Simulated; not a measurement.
Isolated molecules relaxed with PBE0-D4/def2-TZVP; ΔE leaves out vibrations. CCSD(T)/CBS is the MP2 limit (def2-TZVPP, def2-QZVPP) plus CCSD(T) − MP2 in def2-TZVPP, frozen cores. This one scheme is used for every species, atoms too. DFT in def2-TZVPP. B3LYP here is the variant with VWN-RPA as its local correlation; programs differ in this. No spin–orbit coupling; open shells (•) take unrestricted orbitals. Spin–orbit coupling would lower the free atoms: a little for C, O; clearly for Ge. For Ge outer-core shells are correlated without core-valence functions, so the limit isn't a true one: a few kJ/mol of doubt a bond, and 10 to 20 or more in all where bonds break to atoms. Scalar relativity is left out up to krypton. One conformer a species, not always the lowest.

Consider the atomization: `[NH2][GeH]1[NH]C[O]1` → C• + Ge• + 6 H• + 2 N• + O•.

```
         level  ΔE (eV)
     r2SCAN-D4    40.13
       PBE0-D4    40.20
       ωB97X-V    40.57
        r2SCAN    40.08
         B3LYP    39.81
 HF/def2-QZVPP    26.40
MP2/def2-QZVPP    40.64
 MP2/CBS(def2)    41.16
```

Task: What does CCSD(T)/CBS give? (Estimate.)

Result: the program gave: +40.39 eV. The listed levels differ from it by -0.26, -0.19, 0.18, -0.31, -0.58, -13.99, 0.25, 0.77 eV.

Largest T1 diagnostic among the species: 0.012.

From PBE to PBE0 (25 % exact exchange), in def2-TZVPP and without D4, ΔE moves by −1.08 eV: exact exchange takes away binding that semilocal exchange gives to molecules. In def2-TZVPP, CCSD(T) changes the Hartree–Fock value by +12.80 eV (the triples alone add +0.78 eV) and MP2 changes it by +13.57 eV; breaking electron pairs costs correlation energy, which Hartree–Fock lacks. The D4 term adds +0.37 eV with B3LYP and +0.19 eV with PBE0; it sums over pairs of atoms, weighted by their polarisabilities, and B3LYP, whose exchange is more repulsive, gets the larger term.

For atomizations the MP2-based limit and the directly extrapolated one differ by several kJ/mol either way, and by 10 to 25 for some Ge, Se and Sn compounds, so smaller differences from it don't rank the levels.

Wall-clock times of runs on species here (11 atoms): PBE0-D4/def2-TZVPP single point, 3.3 s; r2SCAN-D4/def2-TZVPP single point, 5.5 s; wB97X-V/def2-TZVPP single point, 8.5 s; MP2/def2-QZVPP single point, 26 s; PBE0-D4/def2-TZVP relaxation, 37 s; CCSD(T)/def2-TZVPP single point, 4.2 min. They ran on 4 threads of Arm Neoverse V1. The hosts were shared with other jobs. The program was a development build.
